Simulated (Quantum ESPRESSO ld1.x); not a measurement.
At3+, 82 electrons, occupied as [Hg] 6p2.

All-electron calculation, non-relativistic Kohn-Sham, PBEsol, spin-unpolarised, spherical densities, point nucleus; relativity is left out, which matters for an element this heavy. Program: ld1.x of Quantum ESPRESSO 7.5.

Energy parts (eV):
part                      energy
total                  -578618.2
kinetic                 578479.4
electron-nucleus      -1373320.5
Hartree                 226517.3
exchange-correlation    -10294.5

Orbitals (lengths in bohr, moments of r in powers of bohr; r(90%) holds 90 % of the orbital's charge):
1s: occ. 2; eigenvalue (eV) -85161.595; <r> 0.01780; <1/r> 84.43; <r^4> 4.516e-07; r(90%) 0.0316
2s: occ. 2; eigenvalue (eV) -14505.198; <r> 0.07476; <1/r> 19.94; <r^4> 0.00007170; r(90%) 0.114
2p: occ. 6; eigenvalue (eV) -13991.590; <r> 0.06310; <1/r> 19.99; <r^4> 0.00004466; r(90%) 0.102
3s: occ. 2; eigenvalue (eV) -3541.837; <r> 0.1874; <1/r> 7.787; <r^4> 0.002374; r(90%) 0.273
3p: occ. 6; eigenvalue (eV) -3295.092; <r> 0.1781; <1/r> 7.748; <r^4> 0.002079; r(90%) 0.265
3d: occ. 10; eigenvalue (eV) -2833.979; <r> 0.1549; <1/r> 7.689; <r^4> 0.001355; r(90%) 0.239
4s: occ. 2; eigenvalue (eV) -841.571; <r> 0.4067; <1/r> 3.460; <r^4> 0.04944; r(90%) 0.580
4p: occ. 6; eigenvalue (eV) -731.532; <r> 0.4082; <1/r> 3.378; <r^4> 0.05206; r(90%) 0.589
4d: occ. 10; eigenvalue (eV) -527.572; <r> 0.4094; <1/r> 3.212; <r^4> 0.05769; r(90%) 0.606
4f: occ. 14; eigenvalue (eV) -248.874; <r> 0.4095; <1/r> 2.928; <r^4> 0.07295; r(90%) 0.641
5s: occ. 2; eigenvalue (eV) -177.906; <r> 0.8798; <1/r> 1.523; <r^4> 1.063; r(90%) 1.25
5p: occ. 6; eigenvalue (eV) -139.016; <r> 0.9329; <1/r> 1.424; <r^4> 1.391; r(90%) 1.34
5d: occ. 10; eigenvalue (eV) -73.939; <r> 1.099; <1/r> 1.189; <r^4> 2.995; r(90%) 1.62
6s: occ. 2; eigenvalue (eV) -41.611; <r> 2.049; <1/r> 0.6218; <r^4> 31.03; r(90%) 2.91
6p: occ. 2; eigenvalue (eV) -31.887; <r> 2.314; <1/r> 0.5465; <r^4> 51.50; r(90%) 3.30

The highest occupied level is 6p at -31.887 eV. Summed over all electrons, <r^2> = 49.53 bohr^2, which gives a Langevin (diamagnetic) susceptibility term of -39.2 x 10^-6 cm^3/mol. The density falls to 0.001 e/bohr^3 at r = 3.87 bohr. Virial ratio -V/T = 2.00024.

Time and hardware: the run behind this took 1.5 s of wall time on one thread of Intel Xeon at 2.6 GHz. The host was shared with other jobs.
